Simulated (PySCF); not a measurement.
Isomers of C8H7BrO. Theory: PBE0-D3(BJ)/def2-SVP geometry optimisation, gas phase in PySCF 2.14.0. One conformer each; no zero-point energy, no entropy. No frequencies were run at this level. Point groups hold within 0.08 Å.

Problem. Rank from lowest to highest electronic energy at this level (kcal/mol).
A. `[CH3:1][c:2]1[cH:3][cH:4][cH:5][c:6]([C:7](=[O:8])[Br:9])[cH:10]1` with C5–C6–C7–O8 0°
B. `[CH3:1][c:2]1[cH:3][cH:4][cH:5][cH:6][c:7]1[C:8](=[O:9])[Br:10]` with C6–C7–C8–O9 -176°
C. `[CH3:1][C:2](=[O:3])[c:4]1[cH:5][cH:6][c:7]([Br:8])[cH:9][cH:10]1` with C1–C2–C4–C5 180°

Solution. A (0.0), B (1.2), C (6.9).

Neighbours under 2.5 kcal/mol apart (Cc1cccc(C(=O)Br)c1 and Cc1ccccc1C(=O)Br) can change places with a better method, another conformer or zero-point energy.

```
            SMILES       E (Eh)  E rel (kcal/mol)  dipole (D)  point group       A, B, C (MHz)
Cc1cccc(C(=O)Br)c1  -2957.14661               0.0        4.16            –  1733, 561.4, 425.1
  Cc1ccccc1C(=O)Br  -2957.14469               1.2        3.70      near Cs  1793, 604.6, 453.7
CC(=O)c1ccc(Br)cc1  -2957.13557               6.9        2.31           Cs  3685, 372.1, 338.7
```

Time and hardware: 3 timed runs behind this (PBE0-D3(BJ)/def2-SVP geometry optimisation; inputs of 17 atoms) took 2 to 7.3 min of wall time each, on one thread of various Arm Neoverse processors. The hosts were shared, so the times are rough.
